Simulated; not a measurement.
Values are calculated unless marked as measured or tabulated.
Sg IV, configuration [Rn] 5f14 6d1.5 7p1.5 (fractional occupations, a model configuration). Code: a radial shooting solver on a logarithmic mesh with Libxc functionals. Model: Dirac Kohn-Sham, LDA (Slater exchange, Perdew-Wang correlation), spin-unpolarised, spherical densities, point nucleus; open shells are shared between the two j in proportion to 2j + 1.

Spin-orbit splittings of the eigenvalues, e(l+1/2) - e(l-1/2), with zeta = 2 splitting/(2l+1) and mean radii in bohr:

\begin{tabular}{lrrrrr}
shell & occ. & splitting (eV) & zeta (eV) & <r> j=l-1/2 & <r> j=l+1/2 \\ \hline
2p & 6 & 7988 & 5325 & 0.03521 & 0.04758 \\
3p & 6 & 1908 & 1272 & 0.1092 & 0.1313 \\
3d & 10 & 346.6 & 138.7 & 0.1122 & 0.1184 \\
4p & 6 & 531.5 & 354.3 & 0.2488 & 0.2900 \\
4d & 10 & 90.22 & 36.09 & 0.2822 & 0.2935 \\
4f & 14 & 25.90 & 7.399 & 0.2739 & 0.2792 \\
5p & 6 & 145.8 & 97.18 & 0.5173 & 0.6019 \\
5d & 10 & 21.07 & 8.429 & 0.6469 & 0.6742 \\
5f & 14 & 3.731 & 1.066 & 0.8487 & 0.8716 \\
6p & 6 & 26.03 & 17.35 & 1.172 & 1.411 \\
6d & 1.5 & 2.100 & 0.8402 & 1.855 & 1.950 \\
7p & 1.5 & 4.262 & 2.841 & 2.831 & 3.289 \\
\end{tabular}

Time and hardware: the calculation behind this took 0.32 s of wall time on one thread (processor not recorded).
